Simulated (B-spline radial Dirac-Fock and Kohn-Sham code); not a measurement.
Z = 90 (thorium), transition energy 2120 keV. These are calculated numbers from a B-spline atomic structure program; the model is a Dirac-Hartree-Slater potential of the neutral atom with a Latter tail (no hole, which puts coefficients of high multipoles low close above an edge), finite nucleus with surface currents. Subshells that would emit electrons below 1 keV are left out, and so is internal pair formation.

Q: A pure transition shows α(K) = 0.0210, L1/L2 = 5.46 and L1/L3 = 40.1. What is its multipolarity?
A. E1
B. M2
C. E3
D. E2
E. E4
F. M3
G. M1
H. M4

A: H. For comparison, α(K), L1/L2, L1/L3 are E1 0.000809, 15.2, 28.7; E2 0.00202, 6.77, 40.2; E3 0.00393, 3.99, 43.4; E4 0.00656, 2.84, 40.0; M1 0.00371, 9.93, 152; M2 0.00896, 8.37, 160; M3 0.0143, 6.68, 83.9.
